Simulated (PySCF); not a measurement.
## Bonding in trans-Hf(NCMe)2Cl4

Species: trans-Hf(NCMe)2Cl4, C₄H₆Cl₄HfN₂ (singlet state).
Structure used (PBE0-D3(BJ)/def2-SVP), in Å, numbered top down from 1:
```xyz
17
C4H6Cl4HfN2 angstrom
Hf     0.0268    0.0041    0.0036
N      0.0238   -0.0139    2.2865
C      0.0060   -0.0142    3.4376
C     -0.0184   -0.0137    4.8807
H      0.6854   -0.7674    5.2619
H     -1.0330   -0.2524    5.2310
H      0.2703    0.9796    5.2533
N      0.0160    0.0082   -2.2793
C     -0.0004    0.0109   -3.4304
C     -0.0230    0.0110   -4.8736
H     -0.7139    0.7882   -5.2307
H     -0.3607   -0.9706   -5.2358
H      0.9864    0.2152   -5.2584
Cl     2.4404    0.0172   -0.0163
Cl    -2.3878   -0.0103   -0.0015
Cl     0.0133    2.4179    0.0330
Cl     0.0404   -2.4105   -0.0014
```

Bond orders from the PBE0/pcSseg-1 (def2-TZVP on Hf) density (PySCF). Isolated species at its PBE0-D3(BJ)/def2-SVP geometry, gas phase. Atoms past krypton carry effective core potentials; spin–orbit coupling is left out.

(1) Set the Mayer orders of the bonds between heavy atoms beside their lengths.

(2) And the bonds to hydrogen?

(3) Sum the orders of all bonds at each heavy atom with more than one neighbour.

Results:

(1) 
| bond | length (Å) | Mayer order |
| --- | --- | --- |
| Hf1–N2 | 2.283 | 0.343 |
| Hf1–N8 | 2.283 | 0.343 |
| Hf1–Cl14 | 2.414 | 1.017 |
| Hf1–Cl15 | 2.415 | 1.016 |
| Hf1–Cl16 | 2.414 | 1.017 |
| Hf1–Cl17 | 2.415 | 1.016 |
| N2–C3 | 1.151 | 2.770 |
| C3–C4 | 1.443 | 1.053 |
| N8–C9 | 1.151 | 2.770 |
| C9–C10 | 1.443 | 1.053 |

(2) C–H: 0.92 (6 bonds).

(3) Hf1 4.752, N2 3.113, C3 3.823, C4 3.813, N8 3.113, C9 3.823, C10 3.813. Orders between atoms that aren't bonded are not in these sums.

Mayer orders depend on the basis set.

These values come from a run that also computed NMR shieldings. Hardware: one thread, Intel Xeon at 2.50 GHz (x86_64), on a shared host. Cost: 5.1 min of wall time (with the writing of density and orbital grids), 1.6 GiB resident at most.
